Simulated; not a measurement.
Reaction (formal exchange of groups at the Si–N bond): `F[SiH2]N[SiH2]Cl` + `FCS` → `S[SiH2]Cl` + `FCN[SiH2]F`

Isolated molecules relaxed with PBE0-D4/def2-TZVP; ΔE leaves out vibrations. CCSD(T)/CBS is the MP2 limit (def2-TZVPP, def2-QZVPP) plus CCSD(T) − MP2 in def2-TZVPP, frozen cores. Functionals use def2-TZVPP. Each species was taken in one conformer, which may not be the lowest.

```csv
species,PBE-D4 energy (Eh)
`F[SiH2]N[SiH2]Cl`,-1196.41439
`FCS`,-537.69097
`S[SiH2]Cl`,-1149.29195
`FCN[SiH2]F`,-584.81588
```

(1) Work out ΔE.

Largest T1 diagnostic among the species: 0.011.

## Answers

(1) ΔE = (-1149.29195) + (-584.81588) − (-1196.41439) − (-537.69097) = -0.00247 Eh = -6.5 kJ/mol. CCSD(T)/CBS gives +2.1 kJ/mol.

Wall-clock times of runs on species here: CCSD(T)/def2-TZVPP single point (4 runs), 13 s to 2.1 min each. They ran on 2 to 4 threads of AMD EPYC 7B13 or Arm Neoverse V1 (where recorded). Some shared hosts; development build.
